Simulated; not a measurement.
Two members of one family (Alkyl boronic acid), computed with an electronic-structure code in the gas phase. The two geometries come from different levels. A negative affinity means that the extra electron isn't bound at that geometry and level; within about 0.2 eV of zero the sign isn't settled. Binding counts from free atoms in the multiplicity of their measured ground term, without zero-point energy. Sets without diffuse functions give affinities that are too small. A dash marks a value that wasn't run or was left out as unsound. The structures are stationary points that may keep the symmetry of their start. Remarks come from the PBE and PBE0 runs and from stability tests at other levels; not every state was tested. A HOMO above zero means that the electron is unbound at that level and held by the basis, or that self-interaction error raises the level; the energy of removing that electron tells which. HOMO above LUMO (over both spins in singlets and doublets, within one spin in higher multiplets; at PBE or PBE0), or a gap under 0.15 eV within one spin, warns that the state may not be the lowest or that an electron is smeared out.

First: CCCCCCCCCCB(O)O (singlet, charge 0, PBE-D4/def2-SVP geometry).

```csv
atom,x (Å),y (Å),z (Å)
C1,-2.5187,-0.6066,-5.3415
C2,-2.3481,-0.1145,-3.9030
C3,-1.3211,1.0165,-3.7659
C4,-1.1587,1.5756,-2.3459
C5,-0.5861,0.5865,-1.3251
C6,-0.3745,1.1900,0.0665
C7,0.1874,0.1999,1.0908
C8,0.3988,0.8021,2.4835
C9,0.9211,-0.1838,3.5385
C10,2.3330,-0.7232,3.2738
B11,2.9176,-1.7120,4.3617
O12,2.1032,-2.1115,5.3990
O13,4.2223,-2.1325,4.2111
H14,-2.8525,0.2135,-6.0123
H15,-1.5620,-0.9955,-5.7504
H16,-3.2670,-1.4223,-5.4124
H17,-3.3282,0.2362,-3.5070
H18,-2.0543,-0.9695,-3.2551
H19,-0.3324,0.6576,-4.1343
H20,-1.6118,1.8445,-4.4503
H21,-0.4996,2.4708,-2.3839
H22,-2.1449,1.9469,-1.9829
H23,-1.2549,-0.2984,-1.2353
H24,0.3833,0.1898,-1.7053
H25,0.3080,2.0663,-0.0114
H26,-1.3410,1.5994,0.4398
H27,1.1473,-0.2111,0.7059
H28,-0.4995,-0.6750,1.1724
H29,1.1012,1.6635,2.4052
H30,-0.5651,1.2342,2.8354
H31,0.9033,0.3114,4.5337
H32,0.2110,-1.0360,3.6281
H33,2.3756,-1.2587,2.2962
H34,3.0548,0.1184,3.1520
H35,2.5228,-2.7260,6.0268
H36,4.5296,-2.7465,4.9015
```

```json
{"level": "PBE-D4/def2-SVP", "HOMO (eV)": "-6.80", "LUMO (eV)": "-0.03", "gap (eV)": "6.77", "vertical IE (eV)": "–", "vertical EA (eV)": "–", "binding per atom (eV)": "4.38"}
{"level": "PBE-D4/def2-TZVP", "HOMO (eV)": "-6.90", "LUMO (eV)": "-0.62", "gap (eV)": "6.28", "vertical IE (eV)": "8.96", "vertical EA (eV)": "-1.16", "binding per atom (eV)": "4.33"}
{"level": "r2SCAN-D4/def2-TZVP", "HOMO (eV)": "-7.15", "LUMO (eV)": "0.12", "gap (eV)": "7.27", "vertical IE (eV)": "–", "vertical EA (eV)": "–", "binding per atom (eV)": "4.26"}
{"level": "B3LYP-D4/6-31G", "HOMO (eV)": "-7.80", "LUMO (eV)": "0.79", "gap (eV)": "8.59", "vertical IE (eV)": "–", "vertical EA (eV)": "–", "binding per atom (eV)": "4.17"}
{"level": "PBE0-D4/def2-TZVP", "HOMO (eV)": "-8.22", "LUMO (eV)": "0.25", "gap (eV)": "8.46", "vertical IE (eV)": "9.68", "vertical EA (eV)": "-1.54", "binding per atom (eV)": "4.28"}
```

Remarks: gap within one spin near zero at PBE or PBE0 (+1 doublet), HOMO above zero (-1 doublet), gap within one spin near zero at PBE or PBE0 (-1 doublet).

Second: CCCCCCCCCCCCCCB(O)O (singlet, charge 0, r2SCAN-D4/def2-SVP geometry).

```xyz
48

C     6.0806    4.4786    2.4307
C     5.6267    3.0468    2.1687
C     4.1788    2.9513    1.6926
C     3.7257    1.5173    1.4222
C     2.2509    1.3670    1.0416
C     1.8684    2.0334   -0.2809
C     0.3942    1.8810   -0.6623
C    -0.0517    0.4474   -0.9456
C    -1.5043    0.3478   -1.4053
C    -1.9581   -1.0799   -1.6949
C    -3.4199   -1.1744   -2.1274
C    -3.8704   -2.5779   -2.5390
C    -3.7009   -3.6588   -1.4661
C    -4.4344   -3.3863   -0.1501
B    -4.3222   -4.5335    0.9451
O    -3.5683   -5.6564    0.7634
O    -4.9733   -4.4582    2.1446
H     5.4572    4.9589    3.2030
H     6.0051    5.0937    1.5188
H     7.1260    4.5185    2.7745
H     5.7459    2.4428    3.0880
H     6.2864    2.5776    1.4157
H     3.5130    3.4083    2.4495
H     4.0623    3.5648    0.7798
H     4.3557    1.0813    0.6225
H     3.9251    0.9086    2.3243
H     2.0109    0.2909    0.9940
H     1.6205    1.7828    1.8510
H     2.1065    3.1098   -0.2318
H     2.5009    1.6198   -1.0909
H     0.1916    2.4967   -1.5581
H    -0.2368    2.3063    0.1421
H     0.6078    0.0055   -1.7174
H     0.0807   -0.1777   -0.0439
H    -2.1622    0.7909   -0.6333
H    -1.6466    0.9681   -2.3105
H    -1.7911   -1.6975   -0.7923
H    -1.3131   -1.5192   -2.4808
H    -4.0646   -0.7940   -1.3131
H    -3.5865   -0.4889   -2.9783
H    -4.9347   -2.5386   -2.8370
H    -3.3127   -2.8837   -3.4425
H    -2.6223   -3.8009   -1.2613
H    -4.0552   -4.6180   -1.8886
H    -5.5060   -3.1889   -0.3544
H    -4.0609   -2.4484    0.3057
H    -3.1323   -5.6641   -0.0960
H    -5.4927   -3.6506    2.2241
```

Q: What does the change do? Estimate second minus first.

A: 
```json
{"level": "PBE-D4/def2-SVP", "Δ HOMO (eV)": "0.03", "Δ LUMO (eV)": "0.44", "Δ gap (eV)": "0.42", "Δ vertical IE (eV)": "–", "Δ vertical EA (eV)": "–", "Δ binding per atom (eV)": "0.00"}
{"level": "PBE-D4/def2-TZVP", "Δ HOMO (eV)": "-0.07", "Δ LUMO (eV)": "0.38", "Δ gap (eV)": "0.45", "Δ vertical IE (eV)": "-0.20", "Δ vertical EA (eV)": "-0.04", "Δ binding per atom (eV)": "0.00"}
{"level": "r2SCAN-D4/def2-TZVP", "Δ HOMO (eV)": "-0.11", "Δ LUMO (eV)": "0.26", "Δ gap (eV)": "0.37", "Δ vertical IE (eV)": "–", "Δ vertical EA (eV)": "–", "Δ binding per atom (eV)": "0.00"}
{"level": "B3LYP-D4/6-31G", "Δ HOMO (eV)": "-0.16", "Δ LUMO (eV)": "0.70", "Δ gap (eV)": "0.86", "Δ vertical IE (eV)": "–", "Δ vertical EA (eV)": "–", "Δ binding per atom (eV)": "0.01"}
{"level": "PBE0-D4/def2-TZVP", "Δ HOMO (eV)": "-0.20", "Δ LUMO (eV)": "0.31", "Δ gap (eV)": "0.51", "Δ vertical IE (eV)": "-0.03", "Δ vertical EA (eV)": "-0.08", "Δ binding per atom (eV)": "0.01"}
```

Remarks: gap within one spin near zero at PBE or PBE0 (+1 doublet), HOMO above zero (-1 doublet), gap within one spin near zero at PBE or PBE0 (-1 doublet).

Run times: 25 timed runs behind this (inputs of 36 to 48 atoms) took 5.5 s to 3.3 min of wall time each (median 19 s), on 2 to 4 threads of AMD EPYC 7R13 or Arm Neoverse N1, plus one NVIDIA H100 GPU for 12 of the runs. Of these: B3LYP-D4/6-31G single point (2 runs, 36 to 48 atoms), 6 to 8.5 s each on 2 to 4 threads, plus one NVIDIA H100 GPU for one of the runs; PBE-D4/def2-SVP single point (2 runs, 36 to 48 atoms), 5.5 to 9.5 s each on 2 to 4 threads, plus one NVIDIA H100 GPU for one of the runs; PBE0-D4/def2-SVP single point (36 atoms), 21 s on 4 threads; r2SCAN-D4/def2-TZVP single point (2 runs, 36 to 48 atoms), 11 to 45 s each on 2 to 4 threads, plus one NVIDIA H100 GPU for one of the runs; PBE-D4/def2-SVP relaxation (36 atoms), 82 s on 4 threads; r2SCAN-D4/def2-SVP relaxation (48 atoms), 98 s on one NVIDIA H100 GPU, with 2 threads. Launch command of the longest: `dft run in.yaml --threads 4 --pin off --events-out ev --progress --plain --max-ram 9574MiB`. The times give a sense of scale, and aren't a controlled comparison. The hosts and some GPUs were shared, and the program was a development build.
